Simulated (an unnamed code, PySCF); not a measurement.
siletan-3-ol (C3H8OSi), SMILES [SiH2]1CC(O)C1. Atoms are numbered in the order given.

```xyz
13

O     -2.0055     0.8319     0.1014
C     -0.7781     0.2526     0.4936
C      0.4267     1.1127     0.0427
Si     1.3945    -0.5122    -0.1428
C     -0.4094    -1.1133    -0.1644
H     -2.7179     0.2502     0.4088
H     -0.7371     0.1339     1.5962
H      0.7179     1.9345     0.7112
H      0.2019     1.5262    -0.9557
H      2.1661    -0.9172     1.0648
H      2.2409    -0.7198    -1.3496
H     -0.7833    -1.1171    -1.2030
H     -0.7572    -2.0216     0.3492
```
Charge 0, spin multiplicity 1.

The structure is a stationary point at TPSSh-D3(BJ)/def2-SVP. One conformer was computed; it need not be the lowest.

Two levels are set side by side: PBE-D3(BJ)/def2-SVP (unnamed code) and TPSSh-D3(BJ)/def2-SVP (PySCF). Each level has its own optimised geometry; the coordinates shown are those of the second. Frequencies come from the Hessian of PySCF at each geometry. Differences are taken from unrounded values.

```json
[
 {"quantity": "mean bond length (Å)", "TPSSh-D3(BJ)": "1.368"},
 {"quantity": "bond O1–C2 (Å)", "TPSSh-D3(BJ)": "1.413"},
 {"quantity": "bond C2–C3 (Å)", "TPSSh-D3(BJ)": "1.547"},
 {"quantity": "bond C2–C5 (Å)", "TPSSh-D3(BJ)": "1.560"},
 {"quantity": "bond C3–Si4 (Å)", "TPSSh-D3(BJ)": "1.900"},
 {"quantity": "bond Si4–C5 (Å)", "TPSSh-D3(BJ)": "1.902"},
 {"quantity": "bond O1–H6 (Å)", "TPSSh-D3(BJ)": "0.970"},
 {"quantity": "bond C2–H7 (Å)", "TPSSh-D3(BJ)": "1.110"},
 {"quantity": "bond C3–H8 (Å)", "TPSSh-D3(BJ)": "1.099"},
 {"quantity": "bond C3–H9 (Å)", "TPSSh-D3(BJ)": "1.104"},
 {"quantity": "bond Si4–H10 (Å)", "TPSSh-D3(BJ)": "1.489"},
 {"quantity": "bond Si4–H11 (Å)", "TPSSh-D3(BJ)": "1.489"},
 {"quantity": "bond C5–H12 (Å)", "TPSSh-D3(BJ)": "1.104"},
 {"quantity": "bond C5–H13 (Å)", "TPSSh-D3(BJ)": "1.100"},
 {"quantity": "highest harmonic wavenumber (cm⁻¹)", "TPSSh-D3(BJ)": "3765"},
 {"quantity": "mean harmonic wavenumber (cm⁻¹)", "TPSSh-D3(BJ)": "1371"},
 {"quantity": "zero-point energy (kcal/mol)", "TPSSh-D3(BJ)": "64.67"}
]
```

Q: What does PBE-D3(BJ) give, and how far is it from TPSSh-D3(BJ)? (The exact figures need the calculation; the answer reports its results.)

A: 
```json
[
 {"quantity": "mean bond length (Å)", "PBE-D3(BJ)": "1.376", "PBE-D3(BJ) minus TPSSh-D3(BJ)": "0.008"},
 {"quantity": "bond O1–C2 (Å)", "PBE-D3(BJ)": "1.414", "PBE-D3(BJ) minus TPSSh-D3(BJ)": "0.001"},
 {"quantity": "bond C2–C3 (Å)", "PBE-D3(BJ)": "1.549", "PBE-D3(BJ) minus TPSSh-D3(BJ)": "0.002"},
 {"quantity": "bond C2–C5 (Å)", "PBE-D3(BJ)": "1.563", "PBE-D3(BJ) minus TPSSh-D3(BJ)": "0.003"},
 {"quantity": "bond C3–Si4 (Å)", "PBE-D3(BJ)": "1.908", "PBE-D3(BJ) minus TPSSh-D3(BJ)": "0.008"},
 {"quantity": "bond Si4–C5 (Å)", "PBE-D3(BJ)": "1.910", "PBE-D3(BJ) minus TPSSh-D3(BJ)": "0.008"},
 {"quantity": "bond O1–H6 (Å)", "PBE-D3(BJ)": "0.975", "PBE-D3(BJ) minus TPSSh-D3(BJ)": "0.006"},
 {"quantity": "bond C2–H7 (Å)", "PBE-D3(BJ)": "1.120", "PBE-D3(BJ) minus TPSSh-D3(BJ)": "0.010"},
 {"quantity": "bond C3–H8 (Å)", "PBE-D3(BJ)": "1.106", "PBE-D3(BJ) minus TPSSh-D3(BJ)": "0.007"},
 {"quantity": "bond C3–H9 (Å)", "PBE-D3(BJ)": "1.111", "PBE-D3(BJ) minus TPSSh-D3(BJ)": "0.007"},
 {"quantity": "bond Si4–H10 (Å)", "PBE-D3(BJ)": "1.505", "PBE-D3(BJ) minus TPSSh-D3(BJ)": "0.016"},
 {"quantity": "bond Si4–H11 (Å)", "PBE-D3(BJ)": "1.504", "PBE-D3(BJ) minus TPSSh-D3(BJ)": "0.016"},
 {"quantity": "bond C5–H12 (Å)", "PBE-D3(BJ)": "1.111", "PBE-D3(BJ) minus TPSSh-D3(BJ)": "0.007"},
 {"quantity": "bond C5–H13 (Å)", "PBE-D3(BJ)": "1.107", "PBE-D3(BJ) minus TPSSh-D3(BJ)": "0.007"},
 {"quantity": "highest harmonic wavenumber (cm⁻¹)", "PBE-D3(BJ)": "3691", "PBE-D3(BJ) minus TPSSh-D3(BJ)": "-73"},
 {"quantity": "mean harmonic wavenumber (cm⁻¹)", "PBE-D3(BJ)": "1332", "PBE-D3(BJ) minus TPSSh-D3(BJ)": "-38"},
 {"quantity": "zero-point energy (kcal/mol)", "PBE-D3(BJ)": "62.85", "PBE-D3(BJ) minus TPSSh-D3(BJ)": "-1.81"}
]
```

GGA bonds tend to be longer and softer than those of functionals with exact exchange. Differences between two approximate levels are no errors against the true value.
